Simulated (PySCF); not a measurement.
Spin states and ions at one geometry of Ra(BH4)2

PySCF 2.14.0, RKS TPSS, Ra CRENBL with ECP78, B def2-SVP, H def2-SVP; non-relativistic Hamiltonian with scalar-relativistic core potentials where named; density fitting; no spin-orbit coupling; singlets restricted, open shells unrestricted. The geometry is relaxed for charge 0, singlet, vacuum:

```xyz
11

Ra    0.0000    0.0000    0.0000
B     0.0000    0.0000    2.8857
H     0.0000    0.0000    4.0984
H     1.0108    0.5836    2.4131
H    -1.0108    0.5836    2.4131
H     0.0000   -1.1671    2.4131
B     0.0000    0.0000   -2.8857
H     0.0000    0.0000   -4.0984
H     1.0108   -0.5836   -2.4131
H    -1.0108   -0.5836   -2.4131
H     0.0000    1.1671   -2.4131
```

Energies count from the relaxed state; an electron taken off or put on is at rest in vacuum. Charges and spins are Mulliken's.

```tsv
state	energy (eV)	spin squared	charge on Ra1 (e)	spin on Ra1 (e)	dipole about the centre of mass (D)
charge 0, singlet, vacuum	0.00	0.00	1.27	0.00	0.00
charge +1, doublet, vacuum	9.39	0.75	1.46	0.01	0.00
charge -1, doublet, vacuum	-0.83	0.75	0.31	1.01	0.00
```

Question: What does the state charge 0, triplet, vacuum give?

Answer: energy (eV) 4.86, spin squared 2.00, charge on Ra1 (e) 0.55, spin on Ra1 (e) 1.03, dipole about the centre of mass (D) 0.00.

With an electron taken off (doublet) the charges change, summed by element, by Ra +0.20 e, B +0.01 e, H +0.79 e. The vertical ionisation energy is 9.39 eV, against −ε(HOMO) = 6.83 eV of the relaxed state. The level lies 2.6 eV too high, as is usual for semilocal functionals and global hybrids, which keep a self-interaction error.

With an electron put on (doublet) the charges change, summed by element, by Ra -0.96 e, B +0.03 e, H -0.07 e. The vertical electron affinity is 0.83 eV, against −ε(LUMO) = 2.51 eV of the relaxed state. The basis has no diffuse functions, which an added electron needs. The added electron's level lies above zero.

Open shells may have lower solutions than those found.

No frequency check is given that shows the relaxed geometry to be a minimum.

Run times: 5 timed runs behind this (inputs of 11 atoms) took 6.1 to 38 s of wall time each (median 11 s), on 2 threads of Arm Neoverse V1. The hosts were shared, so the times are rough.
